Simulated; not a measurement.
Reaction (formal hydrolysis of a Ge–C bond): `N[CH2][GeH]([OH])[F]` + H₂O → `[OH][GeH]([OH])[F]` + CH₃NH₂

Isolated molecules relaxed with PBE0-D4/def2-TZVP; ΔE leaves out vibrations. CCSD(T)/CBS is the MP2 limit (def2-TZVPP, def2-QZVPP) plus CCSD(T) − MP2 in def2-TZVPP, frozen cores. This one scheme is used for every species. Functionals use def2-TZVPP. B3LYP here is the variant with VWN-RPA as its local correlation; programs differ in this. For Ge outer-core shells are correlated without core-valence functions, which leaves a few kJ/mol of doubt a bond. Scalar relativity is left out up to krypton. One conformer a species, not always the lowest.

Q: Is it downhill or uphill in electronic energy at CCSD(T)/CBS, and by how much? (Best estimate.)

A: The calculation gave: Downhill: ΔE = -0.59 eV.

Q: What do these levels give: r2SCAN-D4, ωB97M-V, PBE, B3LYP, HF/def2-TZVPP, MP2/def2-TZVPP, SCS-MP2/def2-TZVPP, CCSD(T)/def2-TZVPP, HF/def2-QZVPP, MP2/def2-QZVPP, SCS-MP2/def2-QZVPP, MP2/CBS(def2)? (Best estimate.)

A: The calculation gave: r2SCAN-D4 -0.67, ωB97M-V -0.64, PBE -0.61, B3LYP -0.70, HF/def2-TZVPP -0.85, MP2/def2-TZVPP -0.65, SCS-MP2/def2-TZVPP -0.70, CCSD(T)/def2-TZVPP -0.65, HF/def2-QZVPP -0.86, MP2/def2-QZVPP -0.62, SCS-MP2/def2-QZVPP -0.67, MP2/CBS(def2) -0.59 eV.

Largest T1 diagnostic among the species: 0.012.

In def2-TZVPP, CCSD(T) changes the Hartree–Fock value by +0.20 eV (the triples alone add +0.01 eV) and MP2 changes it by +0.20 eV. The D4 term adds +0.06 eV with B3LYP and +0.03 eV with PBE0; it sums over pairs of atoms, weighted by their polarisabilities, and B3LYP, whose exchange is more repulsive, gets the larger term.

Wall times of runs on species here (3 to 11 atoms): CCSD(T)/def2-QZVPP single point, 1.4 s on 2 threads; B97M-V/def2-TZVPP single point (3 runs), 0.55 to 4.9 s each on 2 threads; PBE0-D4/def2-TZVP relaxation (4 runs), 0.8 to 45 s each on 2 to 4 threads; CCSD(T)/def2-TZVPP single point (4 runs), 0.3 s to 5.4 min each on 2 to 4 threads. The processor was Arm Neoverse V1 (where recorded). Some hosts were shared, so the times are rough. The program was a development build.
